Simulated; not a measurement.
Results at the PBE0-D4/def2-TZVP geometry: HOMO energy (PBE/def2-TZVPP) -4.69 eV; HOMO–LUMO gap (PBE0/def2-TZVPP) 5.70 eV; size of the dipole moment (B3LYP/def2-TZVPP) 1.86 D.

Each molecule was computed in one conformer, which needn't be the lowest.

Task: Which molecule gave them?
A. `[SiH3]N(c1ccccc1)c1ccccc1`
B. `CNc1ccccc1`
C. `Cc1cccnc1C`
D. `Cc1cccc(C)n1`

Result: B. The others give `[SiH3]N(c1ccccc1)c1ccccc1`: -4.98, 5.40, 0.77; `Cc1cccnc1C`: -5.63, 6.52, 2.15; `Cc1cccc(C)n1`: -5.65, 6.52, 1.54.

B3LYP here is the variant with VWN-RPA as its local correlation; programs differ in this.

Wall times of runs on species here: PBE0-D4/def2-TZVP relaxation (4 runs), 16 to 19 s each. They ran on one NVIDIA H100 GPU, with 2 to 11 threads of AMD EPYC 7R13. Shared hosts and GPUs; development build.
